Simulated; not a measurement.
Species: Nd V. Configuration: [Xe] 4f2 (the NIST ground configuration).

Calculated with a radial shooting solver on a logarithmic mesh with Libxc functionals: scalar-relativistic Kohn-Sham, PBEsol, spin-polarised, spherical densities, finite nucleus; open shells are filled with parallel spins first (spin-orbit coupling, left out, can overturn this in heavy ions); Fermi nuclear charge, rms radius 4.9123 fm.

Energy parts (hartree):
| part | energy |
|---|---|
| total | -9617.0661 |
| kinetic | 10234.2553 |
| electron-nucleus | -23256.5282 |
| Hartree | 3622.0535 |
| exchange-correlation | -216.8466 |

Orbitals (lengths in bohr, moments of r in powers of bohr; <r^-3> diverges for s and p1/2):
orbital  occ.  eigenvalue (hartree)   <1/r>  <r^-3>      <r>
1s up       1             -1595.987   66.02       -  0.02364
1s down     1             -1595.987   66.02       -  0.02364
2s up       1             -259.7619   15.25       -   0.1010
2s down     1             -259.7614   15.25       -   0.1010
2p up       3             -232.4569   14.38    9010  0.08882
2p down     3             -232.4566   14.38    9010  0.08882
3s up       1             -57.91889   5.557       -   0.2665
3s down     1             -57.89340   5.559       -   0.2665
3p up       3             -49.30670   5.252    1833   0.2647
3p down     3             -49.28136   5.254    1834   0.2646
3d up       5             -37.33957   4.984   250.1   0.2419
3d down     5             -37.31986   4.986   250.4   0.2418
4s up       1             -13.06091   2.338       -   0.6050
4s down     1             -12.99607   2.338       -   0.6050
4p up       3             -10.22461   2.158   405.3   0.6394
4p down     3             -10.15981   2.158   405.2   0.6394
4d up       5              -6.18659   1.897   46.17   0.6977
4d down     5              -6.12220   1.896   46.13   0.6980
4f up       2              -1.85765   1.414   6.154   0.8963
4f down     0              -1.79888   1.406   6.090   0.9053
5s up       1              -3.06905  0.9541       -    1.394
5s down     1              -3.03478  0.9476       -    1.401
5p up       3              -2.31240  0.8342   67.91    1.572
5p down     3              -2.28645  0.8275   66.45    1.582
5d up       0              -1.33536  0.6311   5.456    2.039
5d down     0              -1.32183  0.6249   5.306    2.056
6s up       0              -1.11048  0.4341       -    2.991
6s down     0              -1.10382  0.4322       -    3.005

The highest occupied level is 4f up at -50.549 eV. Summed over all electrons, <r^2> = 33.80 bohr^2, which gives a Langevin (diamagnetic) susceptibility term of -26.8 x 10^-6 cm^3/mol.

Run time: the run behind this took 0.33 s of wall time on one thread (processor not recorded).
